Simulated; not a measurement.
Consider the ligand exchange at a Ga–O bond: `[OH][GaH2]` + `PS` → `S[PH][GaH2]` + H₂O.

Program: an electronic-structure code. Geometries: PBE0-D4/def2-TZVP. ΔE: electronic, gas phase. CCSD(T)/CBS is the MP2 limit (def2-TZVPP, def2-QZVPP) plus CCSD(T) − MP2 in def2-TZVPP, frozen cores. This one scheme is used for every species. DFT in def2-TZVPP. B3LYP here is the variant with VWN-RPA as its local correlation; programs differ in this. For Ga outer-core shells are correlated without core-valence functions, which leaves a few kJ/mol of doubt a bond. Scalar relativity is left out up to krypton. One conformer a species, not always the lowest. Close contacts that the SMILES don't draw, and that count in the energies: Ga···S 2.53 Å in `S[PH][GaH2]`.

`[OH][GaH2]`:

Z-matrix (Å, degrees):
```
Ga
O 1 1.788
H 1 1.565 2 117.5
H 1 1.556 2 113.8 3 180.0
H 2 0.959 1 114.1 3 0.0
```

`PS`:

Z-matrix (Å, degrees):
```
P
S 1 2.116
H 1 1.419 2 97.5
H 1 1.419 2 97.4 3 -94.1
H 2 1.342 1 94.4 3 -132.7
```

`S[PH][GaH2]`:

Z-matrix (Å, degrees):
```
Ga
P 1 2.348
S 1 2.525 2 53.5
H 1 1.559 2 118.6 3 88.9
H 1 1.561 2 113.8 3 -92.8
H 2 1.421 1 95.4 3 -88.1
H 3 1.344 1 98.6 2 -91.1
```

H₂O:

Z-matrix (Å, degrees):
```
O
H 1 0.960
H 1 0.960 2 105.1
```

Problem. Is it downhill or uphill in electronic energy at CCSD(T)/CBS, and by how much? (Best estimate.)

Solution. The program gave: Nearly level: ΔE = +1.7 kJ/mol.

Problem. What do these levels give: revPBE-D4, B97M-V, B3LYP-D4, BHLYP-D4, ωB97M-V, BLYP, r2SCAN, BHLYP, MP2/def2-SVP, CCSD/def2-SVP, CCSD(T)/def2-TZVPP, HF/def2-QZVPP? (An estimate is asked.)

Solution. The program gave: revPBE-D4 -2.9, B97M-V 9.2, B3LYP-D4 12.8, BHLYP-D4 15.0, ωB97M-V 10.4, BLYP 26.3, r2SCAN 5.8, BHLYP 26.8, MP2/def2-SVP 19.6, CCSD/def2-SVP 22.9, CCSD(T)/def2-TZVPP 8.2, HF/def2-QZVPP 46.1 kJ/mol.

Largest T1 diagnostic among the species: 0.015.

Leaving LDA and LC-ωPBE aside and taking each functional with its dispersion term where it has one, the values, not all of them listed here, spread over 26.3 kJ/mol, from PBE-D4 to CAM-B3LYP-D4. LDA lies −13.1 kJ/mol from PBE without D4. At CCSD(T), def2-SVP lies +17.0 kJ/mol from the extrapolated value and def2-TZVPP +6.5 kJ/mol. In def2-TZVPP, CCSD(T) changes the Hartree–Fock value by −35.3 kJ/mol (the triples alone add −6.2 kJ/mol) and MP2 changes it by −37.0 kJ/mol.

Wall-clock times of runs on species here (3 to 7 atoms): CCSD(T)/def2-SVP single point (4 runs), 0.15 to 1.7 s each; PBE-D4/def2-TZVPP single point (4 runs), 0.25 to 2.4 s each; CAM-B3LYP-D4/def2-TZVPP single point (4 runs), 0.25 to 2.6 s each; B97M-V/def2-TZVPP single point (4 runs), 0.55 to 4.7 s each; MP2/def2-QZVPP single point, 7.5 s; PBE0-D4/def2-TZVP vibrational analysis (4 runs), 0.8 to 75 s each. They ran on 2 threads of AMD EPYC 9R45 or Arm Neoverse V1 (where recorded). Some hosts were shared, so the times are rough. The program was a development build.
